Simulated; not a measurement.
Values are calculated unless marked as measured or tabulated.
Problem. Species: the protactinium ion Pa8+. Configuration: [Hg] 6p3. Code: a radial shooting solver on a logarithmic mesh with Libxc functionals. Model: scalar-relativistic Kohn-Sham, PBEsol, spin-polarised, spherical densities, finite nucleus; open shells are filled with parallel spins first (spin-orbit coupling, left out, can overturn this in heavy ions); Fermi nuclear charge, rms radius 5.6995 fm. Some entries of the table are withheld. Estimate them.

orbital  occ.  eigenvalue (Ry)  r(max) (bohr)
1s up       1        -8302.188       0.008293
1s down     1        -8302.176       0.008293
2s up       1        -1552.307        0.04915
2s down     1        -1552.301        0.04915
2p up       3        -1296.804        0.04185
2p down     3        -1296.794        0.04185
3s up       1        -396.2131         0.1390
3s down     1        -396.2053         0.1390
3p up       3        -325.0398         0.1414
3p down     3        -325.0311         0.1414
3d up       5        -261.9867         0.1155
3d down     5        -261.9785         0.1155
4s up       1        -105.8909         0.3097
4s down     1        -105.8785         0.3097
4p up       3        -82.60793         0.3304
4p down     3        -82.59482         0.3304
4d up       5        -58.74752         0.3337
4d down     5        -58.73318         0.3337
4f up       7        -33.32726         0.2905
4f down     7        -33.31234         0.2905
5s up       1        -29.19786         0.6454
5s down     1        -29.16642         0.6456
5p up       3        -21.99747            (1)
5p down     3        -21.96435            (2)
5d up       5        -14.27814         0.8101
5d down     5        -14.22378         0.8096
6s up       1              (3)          1.338
6s down     1              (4)          1.327
6p up       3         -8.16417          1.535
6p down     0         -7.90345          1.526

Solution. 
(1) 5p up r(max) (bohr): 0.7161
(2) 5p down r(max) (bohr): 0.7163
(3) 6s up eigenvalue (Ry): -10.24108
(4) 6s down eigenvalue (Ry): -10.01266

The calculation behind this took 0.27 s on one thread (processor not recorded).
